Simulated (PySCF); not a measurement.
## How the method moves the HOMO and LUMO of `N#C[SiH2][AsH][SiH3]`

Compound: CH6AsNSi2.
Structure used (PBE0-D3(BJ)/def2-SVP), in Å, numbered top down from 1:
```xyz
11
CH6AsNSi2 angstrom
N     -1.7077    2.5521    0.3029
C     -1.6677    1.3997    0.1749
Si    -1.5182   -0.4393   -0.0556
As     0.3849   -0.7591   -1.4140
Si     1.8542    0.1530    0.2199
H     -1.4180   -1.0326    1.3076
H     -2.7608   -0.8998   -0.7349
H      0.5607   -2.1836   -0.8913
H      3.2250   -0.3561   -0.0791
H      1.4685   -0.2260    1.6129
H      1.8153    1.6356    0.0723
```

Basis pcSseg-1 throughout (PySCF), one geometry. Geometry: PBE0-D3(BJ)/def2-SVP, one conformer, isolated molecule. The calculation is non-relativistic, for arsenic too.

Question: How do the orbital energies, the gap and the dipole change with the method?

Answer: 
| method | kind | HOMO (eV) | LUMO (eV) | gap (eV) | μ (D) | SCF cycles |
| --- | --- | --- | --- | --- | --- | --- |
| BLYP | GGA | -6.72 | -1.64 | 5.08 | 3.51 | 13 |
| B97-D | GGA | -6.86 | -1.71 | 5.15 | 3.52 | 14 |
| PBE | GGA | -6.90 | -1.82 | 5.08 | 3.53 | 13 |
| OPBE | GGA | -6.91 | -1.68 | 5.23 | 3.49 | 13 |
| KT3 | GGA | -6.94 | -1.74 | 5.20 | 3.48 | 13 |
| KT2 | GGA | -6.96 | -1.86 | 5.10 | 3.54 | 13 |
| BP86 | GGA | -7.01 | -1.92 | 5.09 | 3.56 | 13 |
| LDA | LDA | -7.02 | -2.08 | 4.94 | 3.68 | 13 |
| B3LYP | global hybrid | -7.72 | -1.12 | 6.60 | 3.60 | 12 |
| B97-2 | global hybrid | -7.72 | -0.96 | 6.76 | 3.60 | 12 |
| PBE0 | global hybrid | -7.95 | -0.95 | 7.00 | 3.63 | 12 |
| mPW1PW91 | global hybrid | -7.98 | -0.95 | 7.03 | 3.64 | 12 |
| BHandHLYP | global hybrid | -8.83 | 0.05 | 8.88 | 3.69 | 12 |
| CAM-B3LYP | range-separated hybrid | -9.12 | 0.15 | 9.27 | 3.63 | 11 |
| wB97X-D | range-separated hybrid | -9.68 | 0.77 | 10.45 | 3.64 | 12 |
| HF | Hartree–Fock | -10.24 | 2.44 | 12.68 | 3.76 | 11 |
| LC-wPBE | range-separated hybrid | -10.42 | 1.23 | 11.65 | 3.64 | 13 |

The HOMO spans 3.70 eV, from BLYP down to LC-wPBE, and the gap runs from 4.94 eV (LDA) to 12.68 eV (HF). Over the methods BLYP (0 %), B97-D (0 %), PBE (0 %), OPBE (0 %), KT3 (0 %), KT2 (0 %), BP86 (0 %), LDA (0 %), B3LYP (20 %), B97-2 (21 %), PBE0 (25 %), mPW1PW91 (25 %), BHandHLYP (50 %), HF (100 %), a straight line through the gap against the share of exact exchange rises by 0.76 eV for each 10 % (correlation coefficient 1.000). The dipole ranges from 3.48 D (KT3) to 3.76 D (HF). This basis has no diffuse functions.

Cost: 17 timed runs behind this (inputs of 11 atoms) needed 8.2 to 29 s of wall time each (median 19 s), on one thread of Arm Neoverse V1. For example: HF/pcSseg-1 NMR shielding, 8.2 s; mPW1PW91/pcSseg-1 NMR shielding, 15 s; LDA/pcSseg-1 NMR shielding, 17 s; PBE/pcSseg-1 NMR shielding, 19 s; B97-D/pcSseg-1 NMR shielding, 20 s; LC-wPBE/pcSseg-1 NMR shielding, 29 s. Each time covers all that its run computed. The hosts were shared, so the times are rough.
